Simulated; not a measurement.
All-electron atom: Db II in [Rn] 5f14 6d2 7s2.

Method: Dirac Kohn-Sham, PBE, spin-unpolarised, spherical densities, point nucleus; open shells fill j = l - 1/2 first; computed with a radial shooting solver on a logarithmic mesh with Libxc functionals.

Energy parts (hartree):
total: -39792.8073
kinetic: 53907.3396
electron-nucleus: -107533.4453
Hartree: 14451.5707
exchange-correlation: -618.2723

Orbitals (lengths in bohr, moments of r in powers of bohr; r(max) is where P^2 peaks):
[
 {"orbital": "1s1/2", "occ.": "2", "eigenvalue (hartree)": "-5946.882", "<1/r>": "162.0", "<r^2>": "0.0001742", "<r^4>": "9.201e-08", "r(max)": "0.006165", "small-component weight": "1.76e-01"},
 {"orbital": "2s1/2", "occ.": "2", "eigenvalue (hartree)": "-1171.910", "<1/r>": "42.32", "<r^2>": "0.002510", "<r^4>": "0.00001157", "r(max)": "0.03895", "small-component weight": "4.28e-02"},
 {"orbital": "2p1/2", "occ.": "2", "eigenvalue (hartree)": "-1133.379", "<1/r>": "42.04", "<r^2>": "0.001671", "<r^4>": "6.329e-06", "r(max)": "0.02651", "small-component weight": "4.29e-02"},
 {"orbital": "2p3/2", "occ.": "4", "eigenvalue (hartree)": "-854.3225", "<1/r>": "26.61", "<r^2>": "0.002825", "<r^4>": "0.00001576", "r(max)": "0.03735", "small-component weight": "3.38e-02"},
 {"orbital": "3s1/2", "occ.": "2", "eigenvalue (hartree)": "-307.9905", "<1/r>": "15.02", "<r^2>": "0.01643", "<r^4>": "0.0004138", "r(max)": "0.1112", "small-component weight": "1.49e-02"},
 {"orbital": "3p1/2", "occ.": "2", "eigenvalue (hartree)": "-290.7521", "<1/r>": "14.85", "<r^2>": "0.01456", "<r^4>": "0.0003427", "r(max)": "0.1021", "small-component weight": "1.49e-02"},
 {"orbital": "3p3/2", "occ.": "4", "eigenvalue (hartree)": "-224.2520", "<1/r>": "10.74", "<r^2>": "0.02056", "<r^4>": "0.0006628", "r(max)": "0.1232", "small-component weight": "1.22e-02"},
 {"orbital": "3d3/2", "occ.": "4", "eigenvalue (hartree)": "-198.9872", "<1/r>": "10.65", "<r^2>": "0.01517", "<r^4>": "0.0004049", "r(max)": "0.09370", "small-component weight": "1.21e-02"},
 {"orbital": "3d5/2", "occ.": "6", "eigenvalue (hartree)": "-186.7942", "<1/r>": "9.960", "<r^2>": "0.01671", "<r^4>": "0.0004824", "r(max)": "0.09904", "small-component weight": "1.15e-02"},
 {"orbital": "4s1/2", "occ.": "2", "eigenvalue (hartree)": "-84.64868", "<1/r>": "6.408", "<r^2>": "0.07442", "<r^4>": "0.007923", "r(max)": "0.2464", "small-component weight": "5.69e-03"},
 {"orbital": "4p1/2", "occ.": "2", "eigenvalue (hartree)": "-76.64779", "<1/r>": "6.273", "<r^2>": "0.07312", "<r^4>": "0.007826", "r(max)": "0.2416", "small-component weight": "5.57e-03"},
 {"orbital": "4p3/2", "occ.": "4", "eigenvalue (hartree)": "-58.20366", "<1/r>": "4.872", "<r^2>": "0.09803", "<r^4>": "0.01391", "r(max)": "0.2809", "small-component weight": "4.54e-03"},
 {"orbital": "4d3/2", "occ.": "4", "eigenvalue (hartree)": "-46.16535", "<1/r>": "4.702", "<r^2>": "0.09433", "<r^4>": "0.01356", "r(max)": "0.2672", "small-component weight": "4.32e-03"},
 {"orbital": "4d5/2", "occ.": "6", "eigenvalue (hartree)": "-43.00972", "<1/r>": "4.459", "<r^2>": "0.1017", "<r^4>": "0.01569", "r(max)": "0.2777", "small-component weight": "4.09e-03"},
 {"orbital": "4f5/2", "occ.": "6", "eigenvalue (hartree)": "-27.15598", "<1/r>": "4.232", "<r^2>": "0.08962", "<r^4>": "0.01374", "r(max)": "0.2295", "small-component weight": "3.74e-03"},
 {"orbital": "4f7/2", "occ.": "8", "eigenvalue (hartree)": "-26.25487", "<1/r>": "4.141", "<r^2>": "0.09292", "<r^4>": "0.01471", "r(max)": "0.2340", "small-component weight": "3.65e-03"},
 {"orbital": "5s1/2", "occ.": "2", "eigenvalue (hartree)": "-20.50994", "<1/r>": "2.928", "<r^2>": "0.2970", "<r^4>": "0.1229", "r(max)": "0.4965", "small-component weight": "2.05e-03"},
 {"orbital": "5p1/2", "occ.": "2", "eigenvalue (hartree)": "-17.13087", "<1/r>": "2.806", "<r^2>": "0.3138", "<r^4>": "0.1394", "r(max)": "0.5049", "small-component weight": "1.93e-03"},
 {"orbital": "5p3/2", "occ.": "4", "eigenvalue (hartree)": "-12.14764", "<1/r>": "2.263", "<r^2>": "0.4207", "<r^4>": "0.2510", "r(max)": "0.5815", "small-component weight": "1.53e-03"},
 {"orbital": "5d3/2", "occ.": "4", "eigenvalue (hartree)": "-7.35071", "<1/r>": "2.048", "<r^2>": "0.4945", "<r^4>": "0.3640", "r(max)": "0.6090", "small-component weight": "1.29e-03"},
 {"orbital": "5d5/2", "occ.": "6", "eigenvalue (hartree)": "-6.62763", "<1/r>": "1.947", "<r^2>": "0.5363", "<r^4>": "0.4293", "r(max)": "0.6320", "small-component weight": "1.21e-03"},
 {"orbital": "5f5/2", "occ.": "6", "eigenvalue (hartree)": "-1.21585", "<1/r>": "1.485", "<r^2>": "0.9417", "<r^4>": "1.699", "r(max)": "0.7161", "small-component weight": "7.46e-04"},
 {"orbital": "5f7/2", "occ.": "8", "eigenvalue (hartree)": "-1.09349", "<1/r>": "1.441", "<r^2>": "1.002", "<r^4>": "1.957", "r(max)": "0.7312", "small-component weight": "7.09e-04"},
 {"orbital": "6s1/2", "occ.": "2", "eigenvalue (hartree)": "-3.37899", "<1/r>": "1.234", "<r^2>": "1.377", "<r^4>": "2.714", "r(max)": "1.022", "small-component weight": "5.26e-04"},
 {"orbital": "6p1/2", "occ.": "2", "eigenvalue (hartree)": "-2.31439", "<1/r>": "1.108", "<r^2>": "1.670", "<r^4>": "4.126", "r(max)": "1.096", "small-component weight": "4.33e-04"},
 {"orbital": "6p3/2", "occ.": "4", "eigenvalue (hartree)": "-1.47699", "<1/r>": "0.8725", "<r^2>": "2.486", "<r^4>": "9.325", "r(max)": "1.309", "small-component weight": "2.89e-04"},
 {"orbital": "6d3/2", "occ.": "2", "eigenvalue (hartree)": "-0.40985", "<1/r>": "0.5791", "<r^2>": "5.771", "<r^4>": "59.94", "r(max)": "1.731", "small-component weight": "1.24e-04"},
 {"orbital": "6d5/2", "occ.": "0", "eigenvalue (hartree)": "-0.36146", "<1/r>": "0.5362", "<r^2>": "6.688", "<r^4>": "80.95", "r(max)": "1.849", "small-component weight": "1.06e-04"},
 {"orbital": "7s1/2", "occ.": "2", "eigenvalue (hartree)": "-0.48639", "<1/r>": "0.4338", "<r^2>": "9.523", "<r^4>": "135.8", "r(max)": "2.549", "small-component weight": "7.23e-05"}
]

The highest occupied level is 6d3/2 at -11.152 eV. For comparison, the ionisation energy in NIST's Atomic Spectra Database is 14 eV (theoretical). In exact Kohn-Sham theory the highest level is minus the ionisation energy, but local and semilocal functionals leave it too shallow, through self-interaction and a potential that decays too fast; potentials with the right tail come closer. Summed over all electrons, <r^2> = 71.67 bohr^2, which gives a Langevin (diamagnetic) susceptibility term of -56.8 x 10^-6 cm^3/mol. The density falls to 0.001 e/bohr^3 at r = 4.50 bohr.

Beside tabulated values, note that spin-unpolarised runs miss the spin-polarisation part of the exchange energy of open shells.

The calculation behind this needed 0.19 s of wall time on one thread (processor not recorded).
